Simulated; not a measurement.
Correlation energies from several functionals, in hartree. Species: C3+ [He] 2s1; Ra+ [Rn] 7s1; K [Ar] 4s1; Fr [Rn] 7s1. Calculated with a radial shooting solver on a logarithmic mesh with Libxc functionals: non-relativistic Kohn-Sham, exchange-only PBE, spin-polarised, spherical densities, point nucleus. Every spin shell is full or empty, so the densities are truly spherical. Functionals are evaluated on that one density, not self-consistently.

functional,C3+,Ra+,K,Fr
PW92,-0.20308,-9.1456,-1.4876,-9.0754
VWN5,-0.20407,-9.1818,-1.4945,-9.1113
Chachiyo,-0.19947,-9.0492,-1.4615,-8.9789
PBEsol,-0.072594,-6.0428,-0.84768,-6.0012
PW91,-0.067491,-5.7948,-0.79779,-5.7531
AM05,-0.17770,-8.6300,-1.3523,-8.5615
TPSS,-0.054459,-5.3988,-0.73217,-5.3617
Tao-Mo,-0.039154,-5.2848,-0.67379,-5.2463

Time and hardware: 4 timed runs behind this needed 0.12 to 0.45 s of wall time each, on one thread (processor not recorded).
